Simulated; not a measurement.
Geometry optimisation, RHF/def2-SVP.

The input (input.yaml):

```yaml
crystal:
  periodic: [false, false, false]
  atoms:
    - { symbol: Mo, position_ang: [0.0, 0.0, 0.0] }
    - { symbol: F, position_ang: [0.0, 0.0, 2.12] }
    - { symbol: Cl, position_ang: [2.31, 0.0, 0.0] }
    - { symbol: Cl, position_ang: [0.0, 2.31, 0.0] }
    - { symbol: Cl, position_ang: [-2.31, 0.0, 0.0] }
    - { symbol: Cl, position_ang: [0.0, -2.31, 0.0] }
    - { symbol: F, position_ang: [0.0, 0.0, -1.77] }
    - { symbol: O, position_ang: [1.4195, 1.4788, 0.6811] }
    - { symbol: H, position_ang: [2.1501, 1.0257, 1.2113] }
    - { symbol: H, position_ang: [0.8521, 0.8877, 1.806] }
basis:
  gaussian: { orbitals: def2-SVP }
hamiltonian:
  xc: hf
relax:
  f_tol: 0.15
  max_steps: 25
  restrain:
    - { distance: [0, 7], at: 1.86, k: 30.0 }
    - { distance: [9, 1], at: 0.92, k: 30.0 }
    - { distance: [0, 1], at: 2.97, k: 30.0 }
    - { distance: [9, 7], at: 2.21, k: 30.0 }
```

Run as:

```bash
$ dft run input.yaml --threads 4 --pin off --max-ram 5120MiB --backend cpu --events-out ev --progress --plain --runs-dir out
```

Question: Where does it end, and by what steps?

Answer: It did not converge within its limit. The restraints hold the end off the free minimum; the threshold counts their pulls, which the force column leaves out. Restrained pairs: Mo1–O8 (2.16 → 1.88 Å), F2–H10 (1.27 → 0.92 Å), Mo1–F2 (2.12 → 2.97 Å), O8–H10 (1.39 → 2.21 Å). After 24 steps the energy has fallen by 10.468 eV (the restraints' own energy left out); H9 moved furthest, 1.67 Å. The start is strongly strained (largest force component 9 eV/Å), so its close contacts needn't be bonds.

```tsv
step	energy less start (eV)	largest force component (eV/Å)	accepted
0	0.0000	8.569	yes
1	-2.4399	6.528	yes
2	-3.9716	5.250	yes
3	-5.9920	4.077	yes
4	-7.8205	3.675	yes
5	-8.9171	2.684	yes
6	-9.3752	3.280	yes
7	-9.5844	3.180	yes
8	-9.5009	4.372	no
9	-9.7072	2.957	yes
10	-9.8010	2.493	yes
11	-9.8318	1.700	yes
12	-9.8673	1.608	yes
13	-10.0008	1.014	yes
14	-10.1642	1.002	yes
15	-10.3192	0.988	yes
16	-10.3837	0.977	yes
17	-10.3918	1.370	yes
18	-10.4477	0.537	yes
19	-10.4489	1.123	yes
20	-10.4412	1.618	no
21	-10.4645	0.775	yes
22	-10.4465	1.547	no
23	-10.4682	0.670	yes
24	-10.4683	0.699	yes
```

```xyz
10
Properties=species:S:1:pos:R:3
Mo -0.051 -0.199 -0.276
F -0.244 0.017 2.679
Cl 2.982 -0.398 -0.382
Cl -0.180 2.822 0.656
Cl -2.338 0.046 -0.182
Cl 0.125 -2.315 0.551
F 0.286 0.349 -1.977
O 0.628 1.363 0.523
H 3.086 0.855 -0.160
H 0.127 0.852 2.617
```

Time of the run: 120 s on 4 threads of Arm Neoverse V2, with other jobs on the host, peak memory 0.61 GiB.
